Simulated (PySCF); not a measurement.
The vertical singlet excitations below were computed for one of the candidates. Method used: PySCF 2.14.0, density-fitted response routines, TDDFT CAM-B3LYP/def2-SVPD, vertical, gas phase, core orbitals frozen in the response. Geometries: GFN2-xTB, one conformer each.

| state | λ (nm) | f |
| --- | --- | --- |
| S1 | 389.1 | 0.0011 |
| S2 | 197.1 | 0.034 |
| S3 | 187.2 | 0.0085 |
| S4 | 181.7 | 0.049 |
| S5 | 176.5 | 0.031 |
| S6 | 165.9 | 0.037 |
| S7 | 162.8 | 0.014 |
| S8 | 157.9 | 0.0004 |

Triplets computed (Tamm–Dancoff): 2.50, 5.64, 6.13 eV.

Problem. Which structure fits? All have the formula C4H8F2OSi.
A. `C[C@@H](F)[Si@@H](C=O)CF`
B. `CO[Si@@H](F)C/C=C/F`
C. `CO[SiH2]C(C)=C(F)F`
D. `FCO[C@@H]1[SiH2]C[C@H]1F`

Solution. A. Its S1, at 3.19 eV, is the lowest among the candidates; the nearest of the others has S1 at 6.77 eV. S1 is HOMO→LUMO (95%). Löwdin shares by element: HOMO oxygen 49%, carbon 21% or more, silicon 11%, hydrogen 10% or more; LUMO carbon 38% or more, oxygen 33%, silicon 12%, hydrogen 6% or more. At the same level the other candidates give, for their lowest levels:
- `CO[Si@@H](F)C/C=C/F`: 183 nm (f 0.269); 178 nm (f 0.009); 169 nm (f 0.008); 166 nm (f 0.026); 160 nm (f 0.041); T1 4.29 eV; HOMO -8.55, LUMO 1.06 eV
- `FCO[C@@H]1[SiH2]C[C@H]1F`: 172 nm (f 0.027); 169 nm (f 0.051); 161 nm (f 0.006); 159 nm (f 0.039); 157 nm (f 0.017); T1 6.49 eV; HOMO -9.68, LUMO 0.74 eV
- `CO[SiH2]C(C)=C(F)F`: 183 nm (f 0.000); 180 nm (f 0.005); 170 nm (f 0.323); 167 nm (f 0.005); 161 nm (f 0.002); T1 4.49 eV; HOMO -8.71, LUMO 0.94 eV

Conformer computed: `[CH3:1][C@@H:2]([F:3])[Si@@H:4]([CH:5]=[O:6])[CH2:7][F:8]`: C1–C2–Si4–C5 -61°, C2–Si4–C5–O6 113°, C2–Si4–C7–F8 51°.

Without π bonds the low states are Rydberg-like; a valence basis with one diffuse set may place them up to an eV too high.

Timing: 4 timed runs behind this (TDDFT CAM-B3LYP/def2-SVPD; inputs of 16 atoms) took 67 s to 2.2 min of wall time each, on one thread of Arm Neoverse N1 or Arm Neoverse V2. The hosts were shared with other jobs, which can slow a run.
